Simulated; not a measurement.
Reactions of ClFH₄OSi₂ (`O[SiH](Cl)[SiH2]F`).

Calculated with an electronic-structure code (gas phase, PBE0-D4/def2-TZVP geometries, no zero-point term in ΔE). CCSD(T)/CBS adds triple-zeta CCSD(T) − MP2 to the extrapolated MP2 energy (def2 sets, frozen cores). This one scheme is used for every species. For Ge outer-core shells are correlated without core-valence functions, which leaves a few kJ/mol of doubt a bond. Scalar relativity is left out up to krypton. Each species was taken in one conformer, which may not be the lowest.

Question: Order these by ΔE at CCSD(T)/CBS, lowest first. (Best estimate.)
A. `O[SiH](Cl)[SiH2]F` + `C1=CN1` → `O[SiH](Cl)C1=CN1` + `F[SiH3]`
B. `O[SiH](Cl)[SiH2]F` → `O[SiH](F)[SiH2]Cl`
C. `O[SiH](Cl)[SiH2]F` → `O[SiH2]F` + `[SiH]Cl`
D. `O[SiH](Cl)[SiH2]F` + H₂S → `O[SiH](S)Cl` + `F[SiH3]`
E. `O[SiH](Cl)[SiH2]F` + H₂ → `F[SiH2][SiH2]Cl` + H₂O
F. `O[SiH](Cl)[SiH2]F` + `O[SiH](F)[O][GeH3]` → `O[SiH](F)O[SiH2]F` + `O[SiH](Cl)[GeH3]`
G. `O[SiH](Cl)[SiH2]F` + `N#CBCl` → `O[SiH2][SiH2]F` + `N#CB(Cl)Cl`
H. `O[SiH](Cl)[SiH2]F` + `N[SiH](O)F` → `O[Si@H](F)N[Si@H](O)Cl` + `F[SiH3]`

Answer: F (-28.4 kcal/mol), H (-24.8 kcal/mol), D (-19.7 kcal/mol), A (-13.7 kcal/mol), B (-3.7 kcal/mol), G (+7.7 kcal/mol), E (+17.8 kcal/mol), C (+39.8 kcal/mol).

Largest T1 diagnostic: 0.014, for `N#CBCl`.

Wall times of runs on species here: PBE0-D4/def2-TZVP vibrational analysis (15 runs), 0.15 s to 2.1 min each. They ran on 2 to 4 threads of various AMD EPYC, Arm Neoverse and Intel Xeon processors (where recorded). Some shared hosts; development build.
